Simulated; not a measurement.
Species: N. Configuration: [He] 2s2 2p3.

Method: non-relativistic Kohn-Sham, exchange-only LDA, spin-polarised, spherical densities, point nucleus; open shells are filled with parallel spins first; computed with a radial shooting solver on a logarithmic mesh with Libxc functionals.

Energy parts (hartree):
part                  energy
total              -53.70928
kinetic             53.70928
electron-nucleus  -127.45609
Hartree             25.87436
exchange            -5.83682

Orbitals (lengths in bohr, moments of r in powers of bohr; <r^-3> diverges for s and p1/2; r(90%) holds 90 % of the orbital's charge):
[
 {"orbital": "1s up", "occ.": "1", "eigenvalue (hartree)": "-13.92821", "<r^-3>": "-", "<r^2>": "0.07290", "<r^4>": "0.01401", "r(90%)": "0.416"},
 {"orbital": "1s down", "occ.": "1", "eigenvalue (hartree)": "-13.85455", "<r^-3>": "-", "<r^2>": "0.07204", "<r^4>": "0.01363", "r(90%)": "0.414"},
 {"orbital": "2s up", "occ.": "1", "eigenvalue (hartree)": "-0.68683", "<r^-3>": "-", "<r^2>": "2.110", "<r^4>": "8.845", "r(90%)": "2.12"},
 {"orbital": "2s down", "occ.": "1", "eigenvalue (hartree)": "-0.48204", "<r^-3>": "-", "<r^2>": "2.408", "<r^4>": "12.23", "r(90%)": "2.28"},
 {"orbital": "2p up", "occ.": "3", "eigenvalue (hartree)": "-0.27630", "<r^-3>": "3.243", "<r^2>": "2.753", "<r^4>": "19.67", "r(90%)": "2.52"},
 {"orbital": "2p down", "occ.": "0", "eigenvalue (hartree)": "-0.08728", "<r^-3>": "2.485", "<r^2>": "4.615", "<r^4>": "71.51", "r(90%)": "3.31"}
]

The highest occupied level is 2p up at -7.518 eV. The spin density at the nucleus is -0.0519 e/bohr^3 (1s -0.6668, 2s 0.6149), a Fermi contact field of -2.72 T. Spin moment in Bohr magnetons: 3. Virial ratio -V/T = 2.00000. The electron density at the nucleus is 203.4 e/bohr^3.

Timing: the run behind this took 0.1 s of wall time on one thread (processor not recorded).
